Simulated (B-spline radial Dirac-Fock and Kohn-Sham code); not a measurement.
## Auger decay of the M4 hole in Md

System: atomic mendelevium in the configuration [Rn] 5f13 7s2.

The computed values come from an atomic code on a B-spline grid: independent-particle rates on relativistic LDA orbitals of the hole state (multipoles up to L = 3, Coulomb Auger matrix elements, transition energies from Dirac-Fock). Kinetic energies are configuration averages from the vacuum level; the two-hole energies are estimated from single-hole states.

```
transition  kinetic energy (eV)  width (meV)  share (%)
   M4-M5O4                88.19          209        4.5
   M4-M5O6                247.6          218        4.7
   M4-N1N4               1711.3          121        2.6
   M4-N2N4               1919.8          109        2.3
   M4-N1N6                    –         81.6        1.8
   M4-N3N4               2314.0          199        4.3
   M4-N2N6                    –         71.1        1.5
   M4-N2N7                    –         43.3        0.9
   M4-N4N4               2632.3          189        4.1
   M4-N4N5               2702.3          364        7.8
   M4-N4N6                    –          238        5.1
   M4-N4N7                    –          276        5.9
   M4-N5N6                    –          291        6.3
   M4-N4O3               3469.9         49.7        1.1
   M4-N4O4               3598.6         66.7        1.4
   M4-N6N6                    –          289        6.2
   M4-N4O5               3613.7         75.6        1.6
   M4-N6N7                    –          820       17.7
   M4-N5O4               3668.2         50.5        1.1
   M4-N6O4                    –         36.6        0.8
   M4-N6O5                    –         56.9        1.2
   M4-N6O6                    –         54.2        1.2
   M4-N6O7                    –         82.1        1.8
   M4-N7O6                    –         65.9        1.4
```

A dash stands for an energy that rests on an unreliable hole state.

The listed channels hold 87 % of the non-radiative rate. Summed by principal shells, of 4.65 eV in all: MNN 69.0 %, MNO 18.5 %, MMO 10.3 %, MOO 1.3 %, MNP 0.6 %, MMP 0.2 %.
